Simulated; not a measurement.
Fm41+, 59 electrons, occupied as [Kr] 4d10 4f13 (the NIST ground configuration).

Method: non-relativistic Kohn-Sham, PBE, spin-polarised, spherical densities, point nucleus; open shells are filled with parallel spins first (spin-orbit coupling, left out, can overturn this in heavy ions); relativity is left out, which matters for an element this heavy; computed with a radial shooting solver on a logarithmic mesh with Libxc functionals.

Energy parts (eV):
| part | energy |
|---|---|
| total | -827361.00 |
| kinetic | 827257.63 |
| electron-nucleus | -1871413.61 |
| Hartree | 228778.78 |
| exchange-correlation | -11983.80 |

Orbitals (lengths in bohr, moments of r in powers of bohr):
1s down: occ. 1; eigenvalue (eV) -120937.9; <r^4> 2.341e-07
1s up: occ. 1; eigenvalue (eV) -120937.9; <r^4> 2.341e-07
2s up: occ. 1; eigenvalue (eV) -22533.66; <r^4> 0.00003605
2s down: occ. 1; eigenvalue (eV) -22533.51; <r^4> 0.00003605
2p up: occ. 3; eigenvalue (eV) -21911.67; <r^4> 0.00002223
2p down: occ. 3; eigenvalue (eV) -21911.59; <r^4> 0.00002222
3s up: occ. 1; eigenvalue (eV) -6879.968; <r^4> 0.001116
3s down: occ. 1; eigenvalue (eV) -6877.960; <r^4> 0.001115
3p up: occ. 3; eigenvalue (eV) -6571.205; <r^4> 0.0009576
3p down: occ. 3; eigenvalue (eV) -6569.392; <r^4> 0.0009571
3d up: occ. 5; eigenvalue (eV) -5995.980; <r^4> 0.0005977
3d down: occ. 5; eigenvalue (eV) -5994.694; <r^4> 0.0005973
4s up: occ. 1; eigenvalue (eV) -2784.450; <r^4> 0.01860
4s down: occ. 1; eigenvalue (eV) -2782.700; <r^4> 0.01861
4p up: occ. 3; eigenvalue (eV) -2636.977; <r^4> 0.01849
4p down: occ. 3; eigenvalue (eV) -2635.205; <r^4> 0.01851
4d up: occ. 5; eigenvalue (eV) -2362.454; <r^4> 0.01762
4d down: occ. 5; eigenvalue (eV) -2360.579; <r^4> 0.01765
4f up: occ. 7; eigenvalue (eV) -1983.612; <r^4> 0.01424
4f down: occ. 6; eigenvalue (eV) -1981.358; <r^4> 0.01427
5s up: occ. 0; eigenvalue (eV) -1493.446; <r^4> 0.1811
5s down: occ. 0; eigenvalue (eV) -1492.751; <r^4> 0.1813
5p up: occ. 0; eigenvalue (eV) -1424.845; <r^4> 0.1912
5p down: occ. 0; eigenvalue (eV) -1424.155; <r^4> 0.1915

The highest occupied level is 4f down at -1981.4 eV. Virial ratio -V/T = 2.00012. The electron density at the nucleus is 7.228e+05 e/bohr^3. The density falls to 0.001 e/bohr^3 at r = 0.95 bohr. Summed over all electrons, <r^2> = 3.646 bohr^2, which gives a Langevin (diamagnetic) susceptibility term of -2.89 x 10^-6 cm^3/mol. Spin moment in Bohr magnetons: 1. The spin density at the nucleus is -1.588 e/bohr^3 (1s 0.004, 2s -0.716, 3s -2.891, 4s 2.015).

The run behind this took 0.16 s of wall time on one thread (processor not recorded).
